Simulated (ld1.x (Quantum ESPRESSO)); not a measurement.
Pseudopotential generation for antimony: PAW, LDA (PZ), scalar-relativistic.

| Item | Value |
| --- | --- |
| Element | Sb |
| Generator | ld1.x (Quantum ESPRESSO) 7.5 |
| Type | PAW |
| Functional | LDA (PZ) |
| Relativity | scalar-relativistic |
| Frozen core | [Kr] |
| Valence charge | 15 |
| Reference configuration | 4d10 5s2 5p3 |
| Partial waves | 5s (bound): rcut 1.25, rcutus 1.70 bohr; 5s channel at -0.55 Ry: rcut 1.25, rcutus 1.70 bohr; 5p (bound): rcut 2.60, rcutus 2.80 bohr; 5p channel at 0.65 Ry: rcut 2.60, rcutus 2.80 bohr; 4d (bound): rcut 1.45, rcutus 1.55 bohr; 4d channel at -0.45 Ry: rcut 1.45, rcutus 1.55 bohr |
| Local potential | all-electron potential smoothed inside 2.50 bohr (lloc = -1) |
| Core correction | Bessel-smoothed model core, default radius (core density twice the valence density) |
| Augmentation charge | PSQ, inside the norm-conserving radii |

All-electron outer shells of the reference configuration (LDA (PZ), scalar-relativistic, ld1.x):

| shell | level (eV) | outermost node (bohr) | outermost maximum (bohr) |
| --- | --- | --- | --- |
| 4s | -148.49 | 0.39 | 0.73 |
| 4p | -101.60 | 0.39 | 0.76 |
| 4d | -33.55 | 0.38 | 0.84 |
| 5s | -13.09 | 0.95 | 1.88 |
| 5p | -5.00 | 1.04 | 2.32 |

(1) Is a potential produced?

## Answers

(1) No. ld1.x (Quantum ESPRESSO) 7.5 stopped with "new_paw_hamiltonian: negative rho": the pseudo-density turned negative during the self-consistent test, most likely because a state had been found with a wrong node count and its wave set to zero before. Before that it printed "Warning: n=1, l=0 expected 0 nodes, found 1".

Timing: the calculation behind this lasted 1.6 s of wall time on one thread (processor not recorded).
